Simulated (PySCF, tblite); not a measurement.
Isomers of C6H10OSi. Level: GFN2-xTB in tblite, geometry and Hessian alike; calculated harmonic values, unscaled, isolated species. Errors from tens to a few hundred cm⁻¹ against measured bands are possible. Modes of hydrogen on silicon can be 10 to 20 % off. One conformer each.

Electronic energies: PBE0/pcSseg-1 single points on the GFN2-xTB geometries (PySCF, gas phase).

```
                   SMILES  electronic energy, lowest = 0 (kJ/mol)
          CCc1ccoc1[SiH3]                                     1.9
C#C[C@@H]1[SiH2]OC[C@H]1C                                    46.3
        CCc1coc([SiH3])c1                                     0.0
        CCC1=C[SiH2]C=CO1                                     6.7
     C#CC[C@H]1CCO[SiH2]1                                    62.2
     C=C/C=C/C(=C)O[SiH3]                                    44.0
```

Q: How do GFN2-xTB zero-point energies change the relative energies?

A: 
```csv
SMILES,ZPE (kJ/mol),of it from modes above 1550 cm⁻¹,electronic (kJ/mol),"with ZPE, lowest = 0 (kJ/mol)",lowest mode (cm⁻¹),rings
CCc1coc([SiH3])c1,361.8,178.2,0.0,0.0,25,1
CCc1ccoc1[SiH3],362.0,177.9,1.9,2.1,15,1
CCC1=C[SiH2]C=CO1,367.2,190.9,6.7,12.0,40,1
C=C/C=C/C(=C)O[SiH3],352.2,200.2,44.0,34.3,57,0
C#C[C@@H]1[SiH2]OC[C@H]1C,367.1,186.0,46.3,51.6,70,1
C#CC[C@H]1CCO[SiH2]1,368.2,185.1,62.2,68.6,62,1
```

The zero-point energies span 16.0 kJ/mol, from `C=C/C=C/C(=C)O[SiH3]` to `C#CC[C@H]1CCO[SiH2]1`. The order is unchanged.

Q: And how do the electronic energies of GFN2-xTB itself compare?

A: `CCc1coc([SiH3])c1` 2.9; `CCc1ccoc1[SiH3]` 0.0; `CCC1=C[SiH2]C=CO1` 90.1; `C=C/C=C/C(=C)O[SiH3]` 30.3; `C#C[C@@H]1[SiH2]OC[C@H]1C` 29.1; `C#CC[C@H]1CCO[SiH2]1` 42.3 kJ/mol, lowest = 0. Against the energies above, taken from the same isomer `CCc1coc([SiH3])c1`, the largest difference is 80.5 kJ/mol.

Q: What do entropy and thermal enthalpy add at 298.15 K and 1 bar (rigid rotor, harmonic oscillator, one conformer each)?

A: 
| SMILES | point group | symmetry number | S (J/(mol K)) | H − H(0) (kJ/mol) | ZPE + H − H(0) − TS (kJ/mol) |
| --- | --- | --- | --- | --- | --- |
| CCc1coc([SiH3])c1 | C1 | 1 | 414.3 | 27.91 | 266.2 |
| CCC1=C[SiH2]C=CO1 | C1 | 1 | 391.2 | 26.45 | 277.0 |
| C#C[C@@H]1[SiH2]OC[C@H]1C | C1 | 1 | 391.1 | 27.21 | 277.7 |
| C#CC[C@H]1CCO[SiH2]1 | C1 | 1 | 391.2 | 26.65 | 278.2 |

Not tabulated: `CCc1ccoc1[SiH3]` (lowest mode only 15 cm⁻¹); `C=C/C=C/C(=C)O[SiH3]` (point group not settled).

Wall-clock times with 18 atoms in the input, where recorded: PBE0/pcSseg-1 NMR shielding in PySCF (6 runs), 26 to 54 s each. They ran on one thread of various Arm Neoverse and Intel Xeon processors (where recorded). Some hosts were shared with other jobs, which can slow a run.
